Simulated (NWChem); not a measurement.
```csv
,SMILES,formula,geometry optimised at
A,[BeH][SH],BeH2S,PBE0/def2-SVP
B,[PH3]->[AuH],AuPH4,PBE0/def2-SVP
C,C[O][AlH][F],CH4AlFO,PBE0/def2-SVP
D,[SiH3][GaH2],GaSiH5,PBE0/def2-SVP
```

Question: Rank by dipole moment, lowest first, as NWChem gives it at RPBE/def2-SVP; def2 core potentials past Kr. Flexible species stand in one conformer each, which need not be the lowest.

Answer: D (0.16 D), A (0.90 D), C (1.24 D), B (4.87 D)
